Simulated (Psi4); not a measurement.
Cl$_{2}$Mg, charge +1, quartet, geometry from GFN2-xTB of the parent state (such geometries of metal compounds can be far from the true shape) (a state made from the parent by changing its charge; the spin is typed, not shown lowest).

Psi4 was given this input:
```
memory 2 GB

molecule {
1 4
  Mg    0.00000000    0.00000000    0.00000000
  Cl   -0.00000000   -0.00000000   -2.17107165
  Cl    0.00000000    0.00000000    2.17107165
}

set basis def2-svp
set reference uks

energy('cam-b3lyp')
print_variables()
```

Give the number of basis functions at the level CAM-B3LYP/def2-SVP run with Psi4 1.11.

54

What <S^2> does CAM-B3LYP/def2-SVP give?

3.759

Give the nuclear repulsion energy at the level CAM-B3LYP/def2-SVP.

134.6664 Eh

Estimate the total energy that CAM-B3LYP/def2-SVP returns for this input.

-1119.6241 Eh

These values belong to the state on which the SCF converged, which isn't shown to be the lowest.
